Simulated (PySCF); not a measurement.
# Unknown compound

Molecular formula: C$_{3}$H$_{8}$ClFSi$_{2}$. Simulated spectra:

1H NMR (300 MHz, computed): δ 5.78 (m, 1H), 5.14 (t, 2H), 4.23 (m, 3H), 2.12 (m, 2H).

13C{1H} NMR (computed): δ 169.0 (C), 129.4 (CH), 19.1 (CH2).

Gas phase, non-relativistic, one computed conformer, averaged over atoms made equivalent by symmetry, fast rotation or ring inversion. Shieldings: GIAO PBE0/pcSseg-1; geometry: GFN2-xTB; PySCF.

Chemical shifts δ = σref − σ; TMS for 1H (σref 31.72), 13C (σref 186.93), all at this level.

Question: What is the structure?

Answer: 
Rings plus π bonds: 1 (no ring in the answer). 3 carbon signals for 3 carbons: no two carbons are equivalent. Carbon types of the structure: 1 × C, 1 × CH, 1 × CH2, leaving 5 H on heteroatoms. δC 169.0: fully substituted alkene carbon. δC 129.4: alkene CH; an sp2 carbon of a C=C bond. δC 19.1: allylic sp3 CH2 bonded to Si. δH 5.78: hydrogen on an alkene CH; attached to an sp2 carbon and in the plane of the double bond. δH 5.14: hydrogen on a silicon bonded to C, Cl. δH 4.23: hydrogen on a silicon bonded to C. δH 2.12: hydrogen on an allylic sp3 CH2 bonded to Si; allylic position.

These data were computed for `F/C([SiH3])=C\C[SiH2]Cl`.

The shifts were computed for this structure.

Splittings by 19F in the carbon and heteronuclear signals aren't shown, as no couplings were computed. Shifts are as computed. Against solution values, carbons near 30 ppm lie about +3 ppm off and those near 130 ppm about +5 ppm. Of 1309 compounds with measured shifts, 239 miss one by over three times the rms of a fit or turn the order of signals round; such compounds aren't used in these exercises. No couplings were computed; multiplicities are counted from neighbouring protons, with m where these are inequivalent, close in shift, in a saturated or five-membered ring or joined by F or P, and br s for small geminal =CH2 splittings.

The PBE0/pcSseg-1 NMR shielding run behind this (15 atoms in its input) took 51 s of wall time on one thread of Arm Neoverse N1, with a peak memory of 0.81 GiB. The host was shared with other jobs.
